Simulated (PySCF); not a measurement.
Excitations are Tamm–Dancoff values on a coarser integration grid. The basis has no diffuse functions, so Rydberg states are missing or too high.

# CH6Si3 (charge 0, multiplicity 1)

Level of theory: PySCF with ωB97X-D3(BJ)/def2-TZVP // PBE0-D3(BJ)/def2-TZVP. In this run the bonds changed from the drawn structure [SiH2]=[Si]1C[SiH2]1.

```yaml
HOMO: -8.10 eV
dipole_moment: 1.18 D
LUMO: -0.53 eV
HOMO–LUMO gap: 7.57 eV
S1 excitation (TDA): 2.36 eV
S1 oscillator strength: 0.002
brightest of the four lowest singlets (TDA): 4.98 eV
T1 excitation (TDA): 1.47 eV
S1–T1 gap (TDA): 0.89 eV
vertical ionisation energy (Delta-SCF): 7.86 eV
total_energy: -24769.64 eV
cost: about 3 core-minutes (a rough figure)
```

```xyz
10

Si     1.7133     0.1072    -0.1479
Si     0.4140    -1.7586     0.1637
C     -1.1439    -0.8768    -0.4630
Si    -0.5409     0.5568     0.6434
H      2.9107     0.2628     0.7164
H      1.7564     1.0999    -1.2633
H     -2.0667    -1.3926    -0.2035
H     -1.2058    -0.4498    -1.4665
H     -1.0046     0.6034     2.0499
H     -0.8324     1.8476    -0.0290
```
Charge 0, spin multiplicity 1.
